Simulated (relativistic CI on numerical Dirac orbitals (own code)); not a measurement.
Computed by Dirac-Coulomb-Breit CI, orbitals from a KLI potential per configuration, model QED (radiative potential, 1s self-energy scaled to tabulated hydrogen-like ionisation energies up to Z = 110 and extrapolated), valence Slater integrals scaled by 0.85, P86 correlation energy added to each configuration (own radial code, finite nucleus).

Configuration list (outside the closed core [Rn] 5f14): 6d10 7s, 6d9 7s2, 6d10 7p, 6d10 7d, 6d9 7s 7p, 6d9 7s 6f, 6d10 7f, 6d10 8s, 6d10 8p, 6d10 6f, 6d9 7s 8s, 6d9 7s 7d, 6d9 7s 8p, 6d10 9s, 6d10 8d, 6d10 9p, 6d10 5g, 6d9 7s 9s, 6d10 10s, 6d10 9d, 6d9 7s 8d, 6d10 8f, 6d9 7s 9p, 6d9 7s 5g. Double excitations out of closed p, d and f shells are left out; levels of such configurations are missing from the list, as are those of other unlisted configurations, and high levels can miss mixing partners.

For a near-neutral ion this model can misplace configurations by up to about 10,000 cm⁻¹ (more where the count of f electrons changes) and terms by 10 to 25 % of their spread. Rates follow the energies as ν³ (E1, M1) or ν⁵ (E2), so they and the lifetimes can be off by large factors. The fine structure of a lone outer electron comes out too small, for d and f at times inverted, and misplaced configurations move strength between like terms.

Outline of the computed level scheme of Fl IV. Lowest level of each configuration: 6d10 7s 2S_1/2 at 0.0000 eV; 6d9 7s2 2D_5/2 at 2.8682 eV; 6d10 7p 2P°_1/2 at 10.3132 eV; 6d9 7s 7p 4P°_5/2 at 11.2798 eV; 6d10 8s 2S_1/2 at 25.8279 eV; 6d10 7d 2D_3/2 at 27.2910 eV; 6d9 7s 8s 4D_7/2 at 28.2625 eV; 6d10 8p 2P°_1/2 at 28.9154 eV; 6d9 7s 7d 4S_3/2 at 29.6427 eV.

Some strong electric-dipole decays among the lowest 43 levels: 6d9 7s 7p 2D°_3/2 → 6d9 7s2 2D_3/2 (1.5e+10 s⁻¹); 6d9 7s 7p 2P°_1/2 → 6d9 7s2 2D_3/2 (1.4e+10 s⁻¹); 6d9 7s 7p 2D°_5/2 → 6d9 7s2 2D_5/2 (1.3e+10 s⁻¹); 6d9 7s 7p 2F°_7/2 → 6d9 7s2 2D_5/2 (1.3e+10 s⁻¹); 6d9 7s 7p 2P°_3/2 → 6d9 7s2 2D_5/2 (1.3e+10 s⁻¹); 6d9 7s 7p 2F°_5/2 → 6d9 7s2 2D_3/2 (1.2e+10 s⁻¹); 6d9 7s 7p 2P°_1/2 → 6d10 7s 2S_1/2 (7.7e+09 s⁻¹); 6d9 7s 7p 2P°_3/2 → 6d10 7s 2S_1/2 (7.0e+09 s⁻¹).

Rates of lines that live on the mixing of spin multiplicities can be off by large factors.

LS names give the leading component of a level, which can be under half, so a name can repeat, a term be missing and a line seem to break the LS rules.

Timing: the run behind this needed 4.5 s (wall time) on one thread of Arm Neoverse V1. The host was shared with other jobs.
